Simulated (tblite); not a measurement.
C4H12GaNO.
Bonds: C1–N2, N2–Ga3, Ga3–O4, O4–C5, C5–C6, C5–C7. Hydrogens: H8, H9, H10 on C1; H11 on N2; H12 on Ga3; H13 on C5; H14, H15, H16 on C6; H17, H18, H19 on C7.

Computed with GFN2-xTB (tblite), gas phase: L-BFGS steps from a force-field or distance-geometry start until the largest atomic force falls under 0.01 eV/Å.

Step 40: E = -622.8875 eV
```
atom  x, y, z in Å  |  force x, y, z in eV/Å
C1      3.6815    0.8679   -0.3774    0.012  -0.026   0.021
N2      2.3065    0.7637   -0.8870    0.059  -0.116  -0.045
Ga3     1.2300   -0.6520   -0.2254   -0.047   0.062  -0.010
O4     -0.4517   -0.4411   -0.2271   -0.016  -0.018  -0.010
C5     -1.8479   -0.3200   -0.0572    0.030   0.018  -0.057
C6     -2.3512   -1.4053    0.8959    0.031   0.038  -0.089
C7     -2.1993    1.0710    0.4669    0.026  -0.004   0.036
H8      3.6426    1.2378    0.6493   -0.023  -0.018  -0.008
H9      4.2286   -0.0832   -0.3688    0.015  -0.024  -0.012
H10     4.2523    1.5768   -0.9806   -0.057   0.023  -0.009
H11     2.3525    0.6831   -1.9060   -0.046   0.076   0.072
H12     1.6653   -2.0520    0.2827    0.025   0.050   0.042
H13    -2.3082   -0.4632   -1.0488    0.008   0.003   0.078
H14    -2.0133   -2.3745    0.5281   -0.100   0.024   0.080
H15    -3.4394   -1.3836    0.9445    0.099  -0.044   0.027
H16    -1.9357   -1.2421    1.8927   -0.051  -0.034  -0.128
H17    -1.6638    1.8283   -0.1012   -0.013  -0.031  -0.043
H18    -1.8895    1.1389    1.5073   -0.011   0.090   0.028
H19    -3.2692    1.2590    0.3929    0.059  -0.067   0.025
```

Step 41: E = -622.8910 eV
```
atom  x, y, z in Å  |  force x, y, z in eV/Å
C1      3.6815    0.8671   -0.3783    0.023  -0.037   0.017
N2      2.3028    0.7670   -0.8808    0.097  -0.085  -0.003
Ga3     1.2279   -0.6437   -0.2189   -0.080   0.055   0.001
O4     -0.4555   -0.4490   -0.2366   -0.025  -0.014  -0.044
C5     -1.8499   -0.3222   -0.0635    0.008   0.035   0.005
C6     -2.3504   -1.4071    0.8913    0.030   0.046  -0.055
C7     -2.1927    1.0702    0.4631    0.028   0.005   0.036
H8      3.6480    1.2233    0.6539   -0.019  -0.004  -0.034
H9      4.2279   -0.0853   -0.3819    0.009   0.002  -0.021
H10     4.2494    1.5828   -0.9789   -0.084  -0.009   0.028
H11     2.3430    0.6856   -1.8983   -0.039   0.084   0.008
H12     1.6580   -2.0339    0.3069    0.042   0.014   0.051
H13    -2.3233   -0.4648   -1.0473    0.044   0.002   0.013
H14    -2.0108   -2.3756    0.5260   -0.115  -0.003   0.043
H15    -3.4376   -1.3845    0.9475    0.081  -0.055   0.011
H16    -1.9307   -1.2470    1.8856   -0.031  -0.002  -0.081
H17    -1.6627    1.8286   -0.1101   -0.007  -0.060  -0.028
H18    -1.8726    1.1349    1.5007   -0.005   0.103   0.029
H19    -3.2622    1.2629    0.4005    0.042  -0.078   0.025
```

Step 42: E = -622.8944 eV
```
atom  x, y, z in Å  |  force x, y, z in eV/Å
C1      3.6826    0.8658   -0.3788    0.027  -0.046   0.006
N2      2.3014    0.7687   -0.8745    0.095  -0.052   0.041
Ga3     1.2244   -0.6346   -0.2116   -0.098   0.021   0.017
O4     -0.4608   -0.4572   -0.2501   -0.020  -0.004  -0.072
C5     -1.8528   -0.3241   -0.0707   -0.001   0.038   0.064
C6     -2.3491   -1.4081    0.8858    0.018   0.035  -0.010
C7     -2.1859    1.0693    0.4605    0.028   0.010   0.027
H8      3.6540    1.2090    0.6583   -0.012   0.004  -0.052
H9      4.2286   -0.0874   -0.3962    0.013   0.025  -0.024
H10     4.2451    1.5896   -0.9767   -0.091  -0.034   0.057
H11     2.3332    0.6900   -1.8908   -0.026   0.087  -0.054
H12     1.6517   -2.0170    0.3334    0.047   0.006   0.052
H13    -2.3394   -0.4656   -1.0467    0.071   0.008  -0.046
H14    -2.0109   -2.3776    0.5263   -0.105  -0.034  -0.013
H15    -3.4344   -1.3871    0.9508    0.031  -0.048  -0.006
H16    -1.9261   -1.2504    1.8769    0.001   0.033  -0.015
H17    -1.6609    1.8274   -0.1188   -0.001  -0.073  -0.017
H18    -1.8559    1.1325    1.4952    0.002   0.102   0.021
H19    -3.2547    1.2661    0.4086    0.020  -0.080   0.025
```

**Question.** Estimate the geometry and energy of step 43. (The exact step hangs on the optimiser's Hessian estimate; all steps are aligned on step 42, rigid shifts and turns removed.)

**Answer.** E = -622.8985 eV, largest force 0.125 eV/Å
```
atom  x, y, z in Å  |  force x, y, z in eV/Å
C1      3.6850    0.8636   -0.3794    0.017  -0.052  -0.011
N2      2.3018    0.7698   -0.8673    0.041  -0.023   0.071
Ga3     1.2183   -0.6238   -0.2021   -0.090  -0.031   0.034
O4     -0.4682   -0.4668   -0.2689   -0.003   0.011  -0.089
C5     -1.8571   -0.3261   -0.0790    0.003   0.026   0.101
C6     -2.3475   -1.4091    0.8794    0.000   0.007   0.039
C7     -2.1775    1.0681    0.4580    0.020   0.008   0.015
H8      3.6614    1.1924    0.6627   -0.002   0.003  -0.062
H9      4.2299   -0.0897   -0.4148    0.034   0.043  -0.017
H10     4.2387    1.5980   -0.9728   -0.074  -0.049   0.072
H11     2.3217    0.6993   -1.8834   -0.006   0.085  -0.090
H12     1.6431   -1.9987    0.3685    0.046   0.024   0.041
H13    -2.3562   -0.4664   -1.0480    0.083   0.023  -0.083
H14    -2.0132   -2.3809    0.5269   -0.081  -0.058  -0.075
H15    -3.4307   -1.3915    0.9546   -0.033  -0.029  -0.019
H16    -1.9200   -1.2531    1.8668    0.035   0.068   0.054
H17    -1.6578    1.8241   -0.1289    0.002  -0.072  -0.011
H18    -1.8359    1.1318    1.4893    0.012   0.088   0.008
H19    -3.2455    1.2683    0.4192   -0.006  -0.072   0.023
```

The energy changes by -0.0040 eV. The first-order estimate −F·Δx gives -0.0055 eV and the mean of the old and new forces, exact on a quadratic surface, -0.0041 eV. The step makes an angle of 77° with the force vector and moves no atom by more than 0.040 Å.

What follows is the cost of the whole relaxation. Hardware: one thread, Arm Neoverse N1 (aarch64), no GPU, on a shared host. Cost: 1.9 s.
